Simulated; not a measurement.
Reactions of C$_{2}$H$_{9}$OPSi, SMILES `CCO[SiH2]P`.

Program: an electronic-structure code. Geometries: PBE0-D4/def2-TZVP. ΔE: electronic, gas phase. CCSD(T)/CBS adds triple-zeta CCSD(T) − MP2 to the extrapolated MP2 energy (def2 sets, frozen cores). This one scheme is used for every species. DFT in def2-TZVPP. B3LYP here is the variant with VWN-RPA as its local correlation; programs differ in this. For Ge outer-core shells are correlated without core-valence functions, which leaves a few kJ/mol of doubt a bond. Scalar relativity is left out up to krypton. Each species was taken in one conformer, which may not be the lowest.

| reaction | MP2/CBS(def2) (kJ/mol) | PBE0-D4 (kJ/mol) | B3LYP-D4 (kJ/mol) | PBE-D4 (kJ/mol) |
| --- | --- | --- | --- | --- |
| `CCO[SiH2]P` + `C#[C][GeH]([CH3])[F]` → `C#C[SiH2]P` + `CC[O][GeH]([CH3])[F]` | 23 | 22 | 23 | 18 |
| `CCO[SiH2]P` + `CO[SiH2]N` → `N[SiH2]OP` + `CCO[SiH2]C` | -75 | -59 | -68 | -54 |
| `CCO[SiH2]P` + `BS[SiH2]C` → `C[SiH2]SP` + `B[SiH2]OCC` | 139 | 135 | 132 | 136 |
| `CCO[SiH2]P` + H₂S → `PS` + `CCO[SiH3]` | 16 | 21 | 16 | 21 |
| `CCO[SiH2]P` + `N[SiH2][AlH2]` → `CCO[SiH2]N` + `[AlH2][SiH2]P` | -37 | -35 | -34 | -35 |
| `CCO[SiH2]P` + `[SH][GeH3]` → `[PH2][GeH2][SH]` + `CCO[SiH3]` | -10 | -5 | -9 | -5 |
| `CCO[SiH2]P` + `C[SiH2][GeH2][CH3]` → `C[SiH2][GeH2][PH2]` + `CCO[SiH2]C` | -26 | -26 | -28 | -25 |
| `CCO[SiH2]P` + `BO[SiH3]` → `B[SiH2]OCC` + `[SiH3]OP` | 210 | 205 | 200 | 205 |
| `CCO[SiH2]P` + `NBO` → `CNBO` + `CO[SiH2]P` | 51 | 46 | 44 | 44 |
| `CCO[SiH2]P` + `C=[C]([AlH2])S` → `C=[C]([AlH2])SC` + `CO[SiH2]P` | 18 | 18 | 18 | 16 |

Give the CCSD(T)/CBS values in the same order. (An estimate is asked.)

The calculation gave: 23, -69, 135, 19, -36, -7, -25, 202, 49, 21 kJ/mol.

Largest T1 diagnostic: 0.014, for `C#C[SiH2]P`.

Wall times of runs on species here (3 to 15 atoms): PBE-D4/def2-TZVPP single point (27 runs), 0.2 to 11 s each on 2 to 4 threads, plus one NVIDIA H100 GPU for 3 of the runs; PBE0-D4/def2-TZVP vibrational analysis (19 runs), 2.9 s to 3.8 min each on 2 to 4 threads. They ran on various AMD EPYC, Arm Neoverse and Intel Xeon processors (where recorded). Some hosts and some GPUs were shared, and the program was a development build.
